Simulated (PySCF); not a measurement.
In(H)(F)2(SH2) (F2H3InS), SMILES S.[F][InH][F] (of its parts, which are bonded in the computed structure), neutral, multiplicity 1. Atoms are numbered in the order given.

```xyz
7

In     0.6168    -0.2625     0.0000
H      1.4601    -1.7324     0.0000
F      0.3406     0.9233     1.5620
F      0.3406     0.9233    -1.5620
S     -2.1402    -0.2094     0.0000
H     -1.7864     0.6627     0.9821
H     -1.7864     0.6627    -0.9821
```

Geometry: PBE0-D3(BJ)/def2-SVP. The def2 effective core potentials stand for the cores of In; spin–orbit coupling is left out.

These are PBE0-D3(BJ)/def2-SVP in PySCF values and carry that method's errors.

Frequencies are harmonic and unscaled.

Computed vibrational spectrum:
| mode | ν (cm⁻¹) | IR (km/mol) | moving atoms (share of kinetic energy) |
|---|---|---|---|
| 1 | 75 | 0.1 | F 66 %, S 22 % |
| 2 | 134 | 46.2 | F 65 %, S 16 %, In 11 %, H 8 % |
| 3 | 155 | 26.7 | F 81 %, In 13 % |
| 4 | 184 | 19.0 | S 70 %, In 23 % |
| 5 | 295 | 18.7 | H 95 % |
| 6 | 399 | 97.8 | H 89 % |
| 7 | 428 | 79.4 | H 90 % |
| 8 | 490 | 145.0 | H 91 % |
| 9 | 502 | 5.0 | H 90 %, F 9 % |
| 10 | 585 | 30.9 | F 85 %, In 11 % |
| 11 | 594 | 45.9 | F 73 %, In 15 %, H 12 % |
| 12 | 1205 | 1.1 | H 97 % |
| 13 | 1898 | 79.8 | H 99 % |
| 14 | 2633 | 43.4 | H 97 % |
| 15 | 2648 | 45.0 | H 97 % |
